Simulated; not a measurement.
Results of a calculation; reference values are marked as such.
Species: Ds. Configuration: [Rn] 5f14 6d9 7s1 (a chosen configuration; the ground configuration is not known).

Code: a radial shooting solver on a logarithmic mesh with Libxc functionals. Model: scalar-relativistic Kohn-Sham, r2SCAN, spin-unpolarised, spherical densities, finite nucleus; meta-GGA in the generalised Kohn-Sham scheme; Fermi nuclear charge, rms radius 6.05 fm (estimated from 0.836 A^(1/3) + 0.57 fm).

Energy parts (eV):
| part | energy |
|---|---|
| total | -1215805.31 |
| kinetic | 1584236.54 |
| electron-nucleus | -3218208.60 |
| Hartree | 436093.94 |
| exchange-correlation | -17927.19 |

Orbitals (lengths in bohr, moments of r in powers of bohr):
orbital,occ.,eigenvalue (eV),<1/r>
1s,2,-183101.6,178.5
2s,2,-36979.84,42.19
2p,6,-28144.67,30.61
3s,2,-9873.715,15.11
3p,6,-7504.781,11.97
3d,10,-6005.223,10.80
4s,2,-2793.952,6.605
4p,6,-2025.417,5.433
4d,10,-1451.995,4.863
4f,14,-912.1990,4.502
5s,2,-706.3499,3.100
5p,6,-454.1433,2.559
5d,10,-247.0711,2.184
5f,14,-56.5108,1.731
6s,2,-119.6974,1.392
6p,6,-53.9359,1.063
6d,9,-5.8393,0.6778
7s,1,-8.0852,0.4836

The highest occupied level is 6d at -5.839 eV. Summed over all electrons, <r^2> = 78.91 bohr^2, which gives a Langevin (diamagnetic) susceptibility term of -62.5 x 10^-6 cm^3/mol. The density falls to 0.001 e/bohr^3 at r = 4.41 bohr. The electron density at the nucleus is 3.361e+07 e/bohr^3 (large components only).

The run behind this needed 0.22 s (wall time) on one thread (processor not recorded).
